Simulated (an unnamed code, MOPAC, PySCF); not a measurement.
Complex: HF (SMILES F) (first 2 atoms) with CHF3 (SMILES FC(F)F); geometry from B3LYP-D3(BJ)/def2-TZVP, rigid monomers moved along the line of their centres of mass till H2···F3 is 2.33 Å.
(charge 0, multiplicity 1):
| atom | x (Å) | y (Å) | z (Å) |
|---|---|---|---|
| F | 0.2502 | 0.2326 | -0.1442 |
| H | -0.0247 | 0.9142 | 0.4229 |
| F | -0.1889 | 1.1124 | 2.7433 |
| C | 0.1954 | -0.0627 | 3.3081 |
| F | -0.8445 | -0.5459 | 3.9914 |
| F | 1.1892 | 0.2000 | 4.1595 |
| H | 0.5136 | -0.7559 | 2.5308 |

Counterpoise-corrected where a basis set is named; no monomer relaxation. Rows marked so take none.

Correlated levels freeze the cores. CBS(a, b) extrapolates the correlation energy as X⁻³ and adds the Hartree–Fock energy of set b. Rows in 3-21G, 6-31G* carry no dispersion term and start afresh at each structure (6-31G* with six Cartesian d functions). The state that PM7 reach isn't checked; PM7 holds dispersion and hydrogen-bond terms.

The values were computed with the unnamed code (Gaussian orbitals); MOPAC for PM7 (differences of heats of formation); PySCF for 3-21G rows, 6-31G* rows, the dispersion terms.

```csv
level,interaction energy (meV)
PM7,12.6
PBE-D4/def2-TZVPPD,-115.5
r2SCAN/def2-TZVPPD,-115.7
r2SCAN-D4/def2-TZVPPD,-121.6
B3LYP/3-21G (no counterpoise),-268.4
B3LYP/6-31G* (no counterpoise),-194.0
SCS-MP2/aug-cc-pVDZ,-94.2
CCSD/aug-cc-pVDZ,…
"MP2/CBS(aug-cc-pVDZ, aug-cc-pVTZ) + ΔCCSD(T)/aug-cc-pVDZ",-113.8
```

Problem. What belongs in the gaps?

Solution. 
- CCSD/aug-cc-pVDZ, interaction energy (meV): -101.8

The unnamed code is a program for electronic structure.
